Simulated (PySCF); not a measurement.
Species: C6H16OSi2.
SMILES with atom numbers: `[CH3:1][CH2:2][Si:3]([CH3:4])([CH3:5])[O:6][SiH:7]1[CH2:8][CH2:9]1` (hydrogens: H10, H11, H12 on C1; H13, H14 on C2; H15, H16, H17 on C4; H18, H19, H20 on C5; H21 on Si7; H22, H23 on C8; H24, H25 on C9)

A linear-response calculation (PySCF, def2-SVPD basis, gas phase, vertical, core orbitals frozen in the response) gave these numbers; the functional is withheld.

Orbital energies (eV): HOMO-3 -9.85, HOMO-2 -9.59, HOMO-1 -9.23, HOMO -7.90, LUMO 1.08, LUMO+1 1.56, LUMO+2 1.66.

| state | E (eV) | f | main configurations (H = HOMO, L = LUMO) |
| --- | --- | --- | --- |
| S1 | 6.23 | 0.0010 | H→L+1 (55%), H→L+4 (12%), H→L+7 (12%) |
| S2 | 6.44 | 0.0050 | H→L (45%), H→L+3 (44%) |
| S3 | 6.71 | 0.116 | H→L+2 (82%), H→L+5 (10%) |
| S4 | 6.84 | 0.0056 | H→L+4 (64%), H→L+1 (13%) |
| S5 | 7.21 | 0.0050 | H→L+7 (27%), H→L (26%), H→L+6 (20%) |
| S6 | 7.54 | 0.0053 | H-1→L (28%), H→L+8 (23%), H→L+5 (16%) |

Triplets (Tamm–Dancoff): T1 5.76 eV, H→L+2 (31%), H→L+1 (26%), H→L+5 (10%); T2 5.81 eV, H→L+2 (27%), H→L+1 (19%), H→L+7 (14%); T3 6.26 eV, H→L+3 (33%), H→L (30%), H→L+6 (10%); T4 6.48 eV, H→L+4 (43%), H→L+3 (13%), H→L+1 (9%).

Vertical ionisation energy by ΔSCF with the same functional: 8.62 eV. Mean static polarisability: 122.3 au.

Question: Name the functional.
A. HF
B. PBE0
C. CAM-B3LYP
D. PBE

Answer: C. CAM-B3LYP is range-separated, 19% exact exchange at short range and 65% at long range (ω = 0.33 bohr⁻¹). In this run −ε(HOMO) = 7.90 eV differs from the ΔSCF value by -0.73 eV, and S1 differs from the orbital gap of 8.97 eV by -2.75 eV. The ratio −ε(HOMO)/IP is 0.92. Small neutral molecules mostly give 0.85 to 0.93 with CAM-B3LYP, 0.5 to 0.7 with PBE, 0.7 to 0.83 with PBE0; Hartree–Fock can't fall below 1, since the ion's relaxation only lowers the ΔSCF value.

Method used: TDDFT CAM-B3LYP/def2-SVPD, vertical, gas phase, core orbitals frozen in the response in PySCF 2.14.0, density-fitted response routines. One conformer (not necessarily the lowest) at the PBE0-D3(BJ)/def2-SVP geometry, without solvent, vibrations or thermal averaging.

The values belong to the conformer `[CH3:1][CH2:2][Si:3]([CH3:4])([CH3:5])[O:6][SiH:7]1[CH2:8][CH2:9]1`: C1–C2–Si3–C4 -64°, C2–Si3–O6–Si7 166°, Si3–O6–Si7–C8 14°.

Timing: the TDDFT CAM-B3LYP/def2-SVPD run behind this (25 atoms in its input) took 2.8 min of wall time on one thread (processor not recorded).
